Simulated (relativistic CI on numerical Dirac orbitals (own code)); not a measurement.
**Sg92+: sensitivity of the levels to the model**

Base calculation: Dirac-Coulomb-Breit CI, orbitals from a KLI potential per configuration, a model potential for QED, unscaled Slater integrals.

Configuration list (outside the closed core [Ne]): 3s²3p², 3s²3p3d, 3s3p³, 3s²3d², 3p⁴, 3s3p²3d, 3p²3d², 3s3p3d², 3p³3d, 3s²3d4s, 3s²3p4s, 3s²3d4p, 3s²3p4p, 3s3p3d4s, 3p³4s, 3s²3p4d. Levels of other configurations are missing.

The lowest level and the first level of each name with at least 55 % of one term (blank where a level has no safe partner in the second run):

```csv
Level,Base (eV),Shift (eV)
3s²3p² ³P0,0.00,0.00
3s²3p² ³P1,2185.65,+0.10
3s²3p² ¹D2,2198.33,+0.70
3s²3p3d ³F°2,2531.37,-2.20
3s²3p² ³P2,4399.47,+4.63
3s²3p² ¹S0,4431.81,+6.57
3s3p³ ³D°3,4694.26,+6.65
3s3p³ ³P°0,4704.39,+25.55
3s²3p3d ³P°0,4802.12,-22.34
3s3p²3d ⁵D0,4998.63,-0.20
3s²3p3d ³F°4,5165.36,+1.87
3s²3p3d ³D°3,5212.36,-0.23
3s²3p3d ¹P°1,5231.22,+0.29
3s3p²3d ³G5,5457.93,-3.02
```

At this charge energies of transitions that change n are usually good to better than 1 %, and those within a shell (Δn = 0) to a few per cent.

**Question.** One thing was changed in a second run, which moved the levels as shown. Which?
A. Breit term removed
B. QED terms removed
C. configuration mixing switched off

**Answer.** C. Configuration mixing switched off. Without mixing, levels that were pushed by configurations of the same parity and J return to their single-configuration places.

LS names give the leading component of a level, which can be under half, so a name can repeat, a term be missing and a line seem to break the LS rules.

Of two timed runs behind this, the shorter took 0.47 s of wall time and the longer 0.51 s, on one thread (processor not recorded).
